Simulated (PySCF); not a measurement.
Does the structure fit the spectrum?

A compound C7H7FN2 gives the data below (simulated from a calculation) and was assigned the structure `[H]/N=C/[C@@H](F)c1cccnc1`.

13C{1H} NMR (computed): δ 167.4 (C), 155.1 (C), 149.2 (CH), 133.3 (CH), 127.7 (CH2), 125.0 (C), 20.1 (CH3).

1H NMR (500 MHz, computed): δ 9.55 (m, 1H), 7.35 (m, 1H), 6.54 (m, 1H), 6.03 (m, 1H), 2.98 (s, 3H).

Computational details: GIAO PBE0/pcSseg-1 shieldings, geometry from GFN2-xTB, in PySCF 2.14.0 with density-fitted response routines (single conformer, no solvent, averaged over atoms made equivalent by symmetry, fast rotation or ring inversion, non-relativistic Hamiltonian).

δ = σ(ref) − σ, references computed at the same level: TMS for 1H, 13C.

Q: Compare with the shifts computed for the proposed structure, pairing carbons in order of shift.

A: Structure with atom numbers: `[H]/[N:1]=[CH:2]/[C@@H:3]([F:4])[c:5]1[cH:6][cH:7][cH:8][n:9][cH:10]1` (H(Xn): hydrogen on atom n).

| atom | computed for proposal | given list | difference |
| --- | --- | --- | --- |
| C2 | 180.7 | 167.4 | +13.3 |
| C8 | 154.9 | 155.1 | -0.2 |
| C10 | 154.7 | 149.2 | +5.5 |
| C5 | 138.0 | 133.3 | +4.7 |
| C6 | 135.9 | 127.7 | +8.2 |
| C7 | 127.6 | 125.0 | +2.6 |
| C3 | 97.5 | 20.1 | +77.4 |

The rms difference is 30.0 ppm and the largest +77.4 ppm at C3 (sp3 CH bonded to F, on an aromatic ring). The carbon types in order of shift don't match either: CH, CH, CH, C, CH, CH, CH for the proposal against C, C, CH, CH, CH2, C, CH3 in the data. The proposal doesn't fit.

Q: Which isomer fits?

A: `C=Cc1cnnc(C)c1F`.

1. Carbon types of the structure: 3 × C, 2 × CH, 1 × CH2, 1 × CH3, which accounts for all hydrogens.
2. δC 167.4: aromatic carbon bearing fluorine; σ withdrawal by the attached heteroatom moves it downfield of the ring CH carbons.
3. δC 133.3: alkene CH; the olefinic region.
4. δC 127.7: terminal =CH2 carbon; an sp2 carbon of a C=C bond.
5. δH 9.55: hydrogen on an aromatic CH next to a ring nitrogen; ring current plus the neighbouring ring nitrogen.

Other isomers checked: C#Cc1cc(F)nn1CC (rms 42.7 ppm).

The shifts were computed for this structure.

Splittings by 19F in the carbon and heteronuclear signals aren't shown, as no couplings were computed. Shifts are as computed. Against solution values, carbons near 30 ppm lie about +3 ppm off and those near 130 ppm about +5 ppm. Of 1211 compounds with measured shifts, 218 miss one by over three times the rms of a fit or turn the order of signals round; such compounds aren't used in these exercises. Multiplicities follow the n + 1 count of equivalent neighbours, as no J values were calculated; m marks all less simple cases, F and P coupling included.

Time and hardware: 3 timed runs behind this (PBE0/pcSseg-1 NMR shielding; inputs of 17 atoms) took 47 s to 2.2 min of wall time each, on one thread of Arm Neoverse V1 or Intel Xeon at 2.5 GHz (where recorded). Some hosts were shared with other jobs.
